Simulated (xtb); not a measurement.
C5H14O2Si, charge +1, doublet, geometry from GFN2-xTB (a state made from the parent by changing its charge; the spin is typed, not shown lowest); xtb with GFN2-xTB.

This input is right and runs as meant.

The xtb input:
```
$ xtb mol.xyz --gfn 2 --chrg 1 --uhf 1 --json

# file mol.xyz
22

Si    -0.07034007    -0.46692107     0.40875854
C     -0.61302602    -1.95038314    -0.74377707
O     -1.00321190     0.79676918     0.12855976
C     -2.28898493     1.30687439     0.36180109
C     -3.12653104     0.46283763     1.29526504
O      1.45794344    -0.20060105     0.04953381
C      2.35617708     0.69367005    -0.53632477
C      3.44830266    -0.03606383    -1.28996880
H     -0.01774519    -0.97938541     1.77322163
H     -0.72023187    -1.57524031    -1.75604878
H     -1.55496523    -2.34817324    -0.38814646
H      0.15417414    -2.71270128    -0.70155497
H     -2.15230730     2.31711684     0.76924125
H     -2.77826170     1.41322442    -0.61508112
H     -3.29201733    -0.52752380     0.87706454
H     -4.08968189     0.93967479     1.45101689
H     -2.63094844     0.35364887     2.25806251
H      1.81687508     1.39740034    -1.18153583
H      2.80029083     1.28413498     0.27996857
H      3.02431077    -0.59883476    -2.11962525
H      4.16673149     0.67926440    -1.67821299
H      3.96505903    -0.73666629    -0.63771100
```

It converges to -27.32506 Eh.

Edit:
```diff
 # file mol.xyz
-22
+23
+C    -0.61302602   -1.95038314   -0.74377707
```

Task: Predict the outcome of the edited job.

Result: The line of atom 2 was pasted twice. The program stops before any SCF cycle: `-1- Found *very* short distance of  0.000E+00 for C2-C3`.

Edit:
```diff
 # file mol.xyz
-22
+23
```

Task: What does the program do after this edit?

Result: The first line of the XYZ file counts one atom too many. The program stops before any SCF cycle: `-1- Error: Atom number missmatch in xyz file`.

Edit:
```diff
-H      0.15417414    -2.71270128    -0.70155497
+H    -0.49794600   -2.06473086   -0.73744376
```

Task: What does the program do after this edit?

Result: Atom 12 was placed far too close to atom 2. The run ends without an error, but with the wrong result: -15.80186 Eh against -27.32506 Eh for the correct input (11.52 Eh). Signs: gap 6.35 eV in place of 6.55 eV; gradient norm 75.574 Eh/bohr in place of 0.000 Eh/bohr.

Edit:
```diff
-$ xtb mol.xyz --gfn 2 --chrg 1 --uhf 1 --json
+$ xtb mol.xyz --gfn 2 --chrg 1 --uhf 1 --gnf2 --json
```

Task: What happens when this is run?

Result: An option is misspelt. The program ignores the option; the run is otherwise unchanged.
